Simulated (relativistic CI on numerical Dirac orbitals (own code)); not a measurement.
**What each ingredient does to the levels of Lr⁷⁷⁺**

Base calculation: Dirac-Coulomb-Breit CI, separate exchange-only KLI orbitals for each configuration, model QED (radiative potential, 1s self-energy scaled to tabulated hydrogen-like ionisation energies), unscaled Slater integrals.

Configurations in the expansion (outside the closed core [Ne]): 3s²3p⁶3d⁸, 3s²3p⁵3d⁹, 3s²3p⁴3d¹⁰, 3s3p⁶3d⁹, 3p⁶3d¹⁰, 3s3p⁵3d¹⁰, 3s²3p⁶3d⁷4s, 3s²3p⁶3d⁷4p, 3s²3p⁴3d⁹4s, 3s²3p⁶3d⁷4d, 3s²3p⁵3d⁸4s, 3s²3p⁶3d⁷4f, 3s²3p⁴3d⁹4p, 3s²3p⁶3d⁶4s², 3s²3p⁴3d⁹4d, 3s²3p⁵3d⁸4p. Levels of other configurations are missing.

Variants: (1) configuration mixing switched off; (2) QED terms removed. Shifts of the energy above 3s²3p⁶3d⁸ ³F4, in eV, for the lowest level and the first level of each name with at least 55 % of one term (blank where a level changes its place among those of its configuration and J or its character, or is not in the variant):

```tsv
Level	Base	Δ(1)	Δ(2)
3s²3p⁶3d⁸ ³F4	0.00	0.00	0.00
3s²3p⁶3d⁸ ¹S0	47.79	+2.10	+0.01
3s²3p⁶3d⁸ ³F3	322.16	-0.14	-0.68
3s²3p⁶3d⁸ ¹G4	343.07	-0.12	-0.68
3s²3p⁶3d⁸ ³P1	346.68	+0.32	-0.68
3s²3p⁶3d⁸ ³F2	655.32	+0.03	-1.36
3s²3p⁶3d⁸ ³P0	693.78	+1.24	-1.36
3s²3p⁵3d⁹ ³F°4	892.71	+0.13	+3.19
3s²3p⁵3d⁹ ³D°3	933.14	+0.85	+3.19
3s²3p⁵3d⁹ ¹P°1	950.67	+1.67	+3.20
3s²3p⁵3d⁹ ³P°0	1251.04	+0.82	+2.51
3s²3p⁴3d¹⁰ ³P2	1836.44	-0.09	+6.33
3s²3p⁴3d¹⁰ ¹S0	1869.15	-1.67	+6.33
3s²3p⁵3d⁹ ³F°2	2933.59	+0.42	+2.74
3s3p⁶3d⁹ ³D3	3042.62	-0.47	+17.07
3s3p⁶3d⁹ ³D1	3370.28	-0.46	+16.40
3s²3p⁴3d¹⁰ ³P1	3548.22	-0.68	+6.59
3s²3p⁶3d⁷4s ⁵F4	3871.54	+0.27	-7.05
3s²3p⁶3d⁷4s ³H6	3891.62	-0.02	-7.05
3s²3p⁶3d⁷4s ¹H5	3895.24	+0.16	-7.05
3s²3p⁶3d⁷4s ³P0	3897.17	+1.04	-7.04
3s²3p⁶3d⁷4s ³F2	3913.76	+1.03	-7.04
```

At this charge energies of transitions that change n are usually good to better than 1 %, and those within a shell (Δn = 0) to a few per cent.

Ionisation energy from the two ground configurations alone: base 10308.3 eV. The NIST ASD value (theoretical) is 10310 eV.

LS names give the leading component of a level, which can be under half, so a name can repeat, a term be missing and a line seem to break the LS rules.

Time and hardware: 3 timed runs behind this took 0.66 to 1 s of wall time each, on one thread (processor not recorded).
